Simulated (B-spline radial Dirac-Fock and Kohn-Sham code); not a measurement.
Calculated with a radial finite-basis atomic code, using relaxed Dirac-Fock hole states (ΔSCF) with Breit and QED corrections and a finite nucleus. Correlation energy is missing from these numbers.

Question: An atom or ion in its tabulated ground configuration has these computed binding energies (the last is its least bound level). Which is it?

```
level  binding energy (eV)
   1s              29850.1
2p3/2               4565.8
3p1/2               1357.4
3p3/2               1313.2
3d3/2               1095.0
3d5/2               1086.1
   4s                641.0
```

Answer: Sn²¹⁺: Z = 50 with 29 electrons, [Ar] 3d10 4s1. The hydrogen-like estimate √(E/Ry) = 46.8 for the K level lies 3.2 below Z (screening lowers it, relativity raises it); the outermost level, at 641.0 eV, points to the charge.

Question: Identify the element and charge state from the binding energies below (tabulated ground configuration; the least bound level is included).

```
level  binding energy (eV)
   L2              22882.4
   M1               6545.7
   M5               4384.5
   N2               1979.7
   N3               1715.1
   O3                745.6
 O4,5                628.8
```

Answer: Pu²⁴⁺: Z = 94 with 70 electrons, [Xe] 4f14 5d2.
